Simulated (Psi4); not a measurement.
Psi4 was given this input:
```
memory 2 GB

molecule {
0 2
C    -0.01280289    0.20464514    1.02473773
C     0.00168582    0.32335442   -0.26381268
Cl   -0.02139799   -0.94010326    2.18439863
Cl    0.02057196   -1.07353155   -1.37258546
Cl    0.00474969    1.82728202   -1.08037495
}

set {
  basis 6-31+g*
  reference uks
}

energy('cam-b3lyp')
print_variables()
```

Q: Predict the number of basis functions from CAM-B3LYP/6-31+G* in Psi4.

A: 107

Q: Estimate the <S^2> that CAM-B3LYP/6-31+G* returns for this input.

A: 0.764

Q: Estimate the nuclear repulsion energy that CAM-B3LYP/6-31+G* returns for this input.

A: 300.5623 Eh

The <S^2> belongs to the state on which the SCF converged, which isn't shown to be the lowest.
